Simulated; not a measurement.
Consider the germylene formation by 1,1-elimination: `B[SiH2][CH2][GeH3]` → `B[SiH2]C` + `[GeH2]`.

Isolated molecules relaxed with PBE0-D4/def2-TZVP; ΔE leaves out vibrations. CCSD(T)/CBS adds triple-zeta CCSD(T) − MP2 to the extrapolated MP2 energy (def2 sets, frozen cores). For Ge outer-core shells are correlated without core-valence functions, which leaves a few kJ/mol of doubt a bond. Scalar relativity is left out up to krypton. Each species was taken in one conformer, which may not be the lowest.

`B[SiH2][CH2][GeH3]`:

Z-matrix (Å, degrees):
```
Si
C 1 1.874
B 1 2.010 2 116.4
H 1 1.495 2 109.3 3 -122.5
H 1 1.496 2 109.2 3 121.7
Ge 2 1.958 1 114.1 3 -179.7
H 2 1.094 1 109.5 3 -58.3
H 2 1.094 1 109.5 3 58.8
H 3 1.197 1 119.3 2 -178.7
H 3 1.197 1 123.6 2 1.5
H 6 1.539 2 109.9 1 -60.0
H 6 1.540 2 110.7 1 179.8
H 6 1.539 2 109.9 1 59.7
```

`B[SiH2]C`:

```xyz
10

B     0.903    1.172   -1.121
Si   -0.306   -0.313   -0.510
C    -0.387   -0.596    1.343
H     1.505    1.888   -0.375
H     1.035    1.376   -2.293
H     0.126   -1.570   -1.195
H    -1.672    0.002   -1.032
H    -0.733    0.303    1.856
H    -1.070   -1.412    1.588
H     0.599   -0.850    1.739
```

`[GeH2]`:

Cartesian coordinates in Å:
```
Ge 0.503 0.327 0.446
H 0.159 0.413 -1.109
H -0.662 -0.740 0.663
```

| species | HF/def2-QZVPP energy (Eh) |
| --- | --- |
| `B[SiH2][CH2][GeH3]` | -2432.14214 |
| `B[SiH2]C` | -355.57553 |
| `[GeH2]` | -2076.51869 |

Q: Work out ΔE.

A: ΔE = (-355.57553) + (-2076.51869) − (-2432.14214) = 0.04792 Eh = +1.30 eV. CCSD(T)/CBS gives +1.69 eV.

Largest T1 diagnostic among the species: 0.012.

In def2-TZVPP, CCSD(T) changes the Hartree–Fock value by +0.41 eV (the triples alone add +0.06 eV) and MP2 changes it by +0.59 eV. From PBE to PBE0 (25 % exact exchange), in def2-TZVPP and without D4, ΔE moves by +0.11 eV.

Wall times of runs on species here (3 to 13 atoms): PBE0-D4/def2-TZVPP single point (3 runs), 0.55 to 6 s each on 2 to 4 threads; PBE0-D4/def2-TZVP relaxation (3 runs), 2.7 to 42 s each on 2 to 4 threads; MP2/def2-QZVPP single point (2 runs), 17 to 55 s each on 2 to 4 threads; PBE0-D4/def2-TZVP vibrational analysis (2 runs), 3 to 82 s each on 2 threads. They ran on Arm Neoverse V1 or Arm Neoverse V2 (where recorded). Some hosts were shared with other jobs. The program was a development build.
